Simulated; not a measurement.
Reactions of C₂H₅ClO₂Si, SMILES `OC=C(Cl)[SiH2]O`.

Program: an electronic-structure code. Geometries: PBE0-D4/def2-TZVP. ΔE: electronic, gas phase. CCSD(T)/CBS adds triple-zeta CCSD(T) − MP2 to the extrapolated MP2 energy (def2 sets, frozen cores). Double bonds are as drawn, so ΔE can hold a change between cis and trans. DFT in def2-TZVPP. For Ga, Se outer-core shells are correlated without core-valence functions, which leaves a few kJ/mol of doubt a bond. Scalar relativity is left out up to krypton. One conformer a species, not always the lowest.

| reaction | ωB97X-V (kJ/mol) | B2PLYP (kJ/mol) | MP2/CBS(def2) (kJ/mol) |
| --- | --- | --- | --- |
| `O/C=C(\Cl)[SiH2]O` + `O[Si](O)(O)S` → `O[SiH2]S[Si](O)(O)O` + `O/C=C\Cl` | -60 | -55 | -61 |
| `O/C=C(\Cl)[SiH2]O` + H₂Se → `O/C=C(/Cl)[SeH]` + silanol | 90 | 88 | 86 |
| `O/C=C(\Cl)[SiH2]O` + `C=N[SiH2]F` → `C=N[SiH2][SiH2]O` + `O/C=C(/F)Cl` | 267 | 282 | 304 |
| `O/C=C(\Cl)[SiH2]O` + `O[SiH](F)S` → `O[SiH2][SiH](O)F` + `O/C=C(/S)Cl` | 145 | 150 | 159 |
| `O/C=C(\Cl)[SiH2]O` + `[CH3][GaH][NH2]` → `[NH2][GaH][SiH2]O` + `C/C(Cl)=C\O` | 49 | 52 | 63 |
| `O/C=C(\Cl)[SiH2]O` + `[SiH3][SiH2]S` → `O[SiH2]S[SiH2][SiH3]` + `O/C=C\Cl` | -53 | -50 | -56 |
| `O/C=C(\Cl)[SiH2]O` + `C=C[SiH2]N` → `C=C[SiH2]N[SiH2]O` + `O/C=C\Cl` | -55 | -53 | -55 |
| `O/C=C(\Cl)[SiH2]O` + `O[SiH]1C=C1` → `O[SiH2]O[SiH]1C=C1` + `O/C=C\Cl` | -102 | -105 | -100 |
| `O/C=C(\Cl)[SiH2]O` + `COC(C)=N` → `CC(=N)O[SiH2]O` + `C/C(Cl)=C\O` | -132 | -133 | -139 |
| `O/C=C(\Cl)[SiH2]O` + `F[SiH2]O[SiH3]` → `O[SiH2][SiH2]O[SiH3]` + `O/C=C(/F)Cl` | 281 | 297 | 322 |

Give the CCSD(T)/CBS values in the same order. (An estimate is asked.)

The calculation gave: -59, 90, 286, 153, 54, -54, -55, -102, -135, 302 kJ/mol.

Largest T1 diagnostic: 0.014, for `[NH2][GaH][SiH2]O`.

Wall-clock times of runs on species here (3 to 15 atoms): PBE0-D4/def2-TZVPP single point (26 runs), 0.56 to 6.5 s each on 2 to 4 threads, plus one NVIDIA H100 GPU for 3 of the runs; PBE0-D4/def2-TZVP vibrational analysis (18 runs), 4.5 s to 5.3 min each on 2 to 4 threads. They ran on various AMD EPYC, Arm Neoverse and Intel Xeon processors (where recorded). Some hosts and some GPUs were shared, so the times are rough. The program was a development build.
